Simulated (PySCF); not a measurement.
The aim was a calculation of C₄H₆F₂, singlet, geometry from GFN2-xTB with PySCF with M062X/3-21G.

PySCF was given this input:
```python
from pyscf import gto, scf, dft

mol = gto.Mole()
mol.atom = '''
    C     1.66464376    0.07596798    0.76667042
    C     0.67483047    0.39107029   -0.04264446
    F     0.65355063    1.58505111   -0.68109376
    C    -0.54017171   -0.42977971   -0.38046721
    C    -1.79714813    0.13679934    0.27095397
    F    -0.34428284   -1.72508535    0.04759314
    H     1.67162151   -0.87393885    1.26621127
    H     2.48420585    0.75004782    0.93582920
    H    -0.65597881   -0.47869059   -1.47275106
    H    -1.68395096    0.13171039    1.35261424
    H    -1.95406054    1.15631962   -0.06958928
    H    -2.65817333   -0.46948776    0.00211467
'''
mol.basis = '3-21g'
mol.verbose = 3
mol.build()

mf = dft.RKS(mol)
mf.xc = 'm062x'
mf.disp = 'd3-bj'
mf.kernel()
mf.analyze()
```

Output, abridged:

```
Traceback (most recent call last):
  File "input.py", line 25, in <module>
    mf.kernel()
  File "<string>", line 2, in kernel
  File "site-packages/pyscf/scf/hf.py", line 2099, in scf
  File "site-packages/pyscf/scf/hf.py", line 133, in kernel
  File "site-packages/pyscf/scf/hf.py", line 311, in energy_tot
  File "site-packages/pyscf/scf/dispersion.py", line 256, in check_disp
ValueError: Unknown dispersion version d3-bj.
```

Question: Diagnose this run.

Answer: The dispersion key is misspelt. The run stops with an error: `ValueError: Unknown dispersion version d3-bj.`. Mend: drop it, as the mended run does, which leaves plain M06-2X with no D3 correction. PySCF's spelling is d3bj, but the standard D3 parameters for M06-2X are for zero damping (d3zero), not Becke–Johnson damping.
```diff
 mf.xc = 'm062x'
-mf.disp = 'd3-bj'
 mf.kernel()
```
The mended run converges to -353.60458 Eh.
